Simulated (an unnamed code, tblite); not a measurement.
Removing and adding an electron: NbS(OEt)3 (C6H15NbO3S). Total charge 0; singlet. Geometry: PBE-D4/def2-SVP. The unnamed code, gas phase; energy differences of separate SCF runs; the oxidised species was run as a doublet alone; the reduced species was run as a doublet alone.

```xyz
26

Nb   -0.143   -0.220    0.067
S     1.016    1.590   -0.327
O    -1.320    0.107    1.507
C    -1.774    0.995    2.513
C    -2.163    2.353    1.945
H    -2.643    0.514    3.017
H    -0.973    1.109    3.280
H    -2.504    3.027    2.756
H    -1.298    2.824    1.435
H    -2.987    2.250    1.209
O     1.036   -1.627    0.506
C     2.362   -2.107    0.640
C     3.237   -1.160    1.449
H     2.309   -3.108    1.126
H     2.791   -2.261   -0.377
H     4.271   -1.556    1.520
H     3.276   -0.159    0.970
H     2.840   -1.037    2.478
O    -1.129   -0.664   -1.482
C    -1.519   -0.325   -2.801
C    -0.322   -0.038   -3.696
H    -2.118   -1.174   -3.201
H    -2.195    0.560   -2.758
H    -0.660    0.234   -4.716
H     0.278    0.801   -3.288
H     0.334   -0.930   -3.774
```

In the def2 sets Nb takes a core potential; there is no spin–orbit coupling. The xTB rows come from tblite. B3LYP takes the VWN-RPA correlation. Single mean-field runs in def2-TZVP are fitted with def2-universal-jkfit. HOMO above LUMO, or a gap near zero within one spin, warns that the state may not be the lowest or that an electron is smeared out.

| level | −HOMO (eV) | vertical IE (eV) | −LUMO (eV) | vertical EA (eV) | HOMO–LUMO gap (eV) | IE − EA (eV) | remarks |
| --- | --- | --- | --- | --- | --- | --- | --- |
| PBE-D4/def2-TZVP | 5.99 | – | 2.02 | -0.45 | 3.97 | – | HOMO above zero (-1 doublet), gap within one spin near zero (-1 doublet) |
| B3LYP-D4/def2-TZVP | 6.90 | 8.82 | 1.46 | -0.21 | 5.44 | 9.03 | HOMO above zero (-1 doublet) |
| PBE0-D4/def2-TZVP | 7.15 | 8.82 | 1.29 | -0.18 | 5.86 | 8.99 | HOMO above zero (-1 doublet) |

(1) Estimate the rows for GFN1-xTB, GFN2-xTB.

## Answers

(1) 
```json
{"level": "GFN1-xTB", "−HOMO (eV)": "10.45", "vertical IE (eV)": "13.10", "−LUMO (eV)": "8.02", "vertical EA (eV)": "5.47", "HOMO–LUMO gap (eV)": "2.43", "IE − EA (eV)": "7.62"}
{"level": "GFN2-xTB", "−HOMO (eV)": "10.50", "vertical IE (eV)": "12.94", "−LUMO (eV)": "7.35", "vertical EA (eV)": "4.78", "HOMO–LUMO gap (eV)": "3.15", "IE − EA (eV)": "8.16"}
```

Relaxing the oxidised species (PBE-D4/def2-SVP) changes its energy by -0.80 eV at PBE0-D4/def2-TZVP, so the adiabatic ionisation energy to this nearest minimum is 8.02 eV.  Relaxing the reduced species (PBE-D4/def2-SVP) changes its energy by -0.73 eV at PBE-D4/def2-TZVP, so the adiabatic electron affinity to this nearest minimum is 0.27 eV. At PBE0-D4/def2-TZVP it is 0.40 eV. The highest occupied level of the relaxed charge -1 doublet lies above zero (up to 1.12 eV). By energy differences its removal costs 0.27 eV (each at its own geometry, to the charge 0 singlet, at PBE-D4/def2-TZVP); self-interaction error and the lack of diffuse functions both raise the level.  Run but left out: PBE-D4/def2-TZVP (charge +1 doublet: an occupied level 0.00 eV above an empty one).   A HOMO above zero means that the electron is unbound at that level or that self-interaction error raises the level; the energy of removing that electron tells which. Raw xTB energy differences between charge states are shifted by several eV; the methods need an empirical correction for them. Sets without diffuse functions give affinities that are too small. A negative affinity means that the extra electron isn't bound; its size then hangs on the basis.

Wall times with 26 atoms in the input: PBE-D4/def2-TZVP single point in the unnamed code (3 runs), 7.5 to 11 s each on one NVIDIA H100 GPU, with 2 threads; PBE0-D4/def2-TZVP single point in the unnamed code (4 runs), 8.5 to 17 s each on one NVIDIA H100 GPU, with 2 threads; B3LYP-D4/def2-TZVP single point in the unnamed code (3 runs), 9.5 to 17 s each on one NVIDIA H100 GPU, with 2 threads. They ran on 2 threads of AMD EPYC 7R13, plus one NVIDIA H100 GPU. The times give a sense of scale, and aren't a controlled comparison. The hosts and some GPUs were shared with other jobs. The unnamed code was a development build.
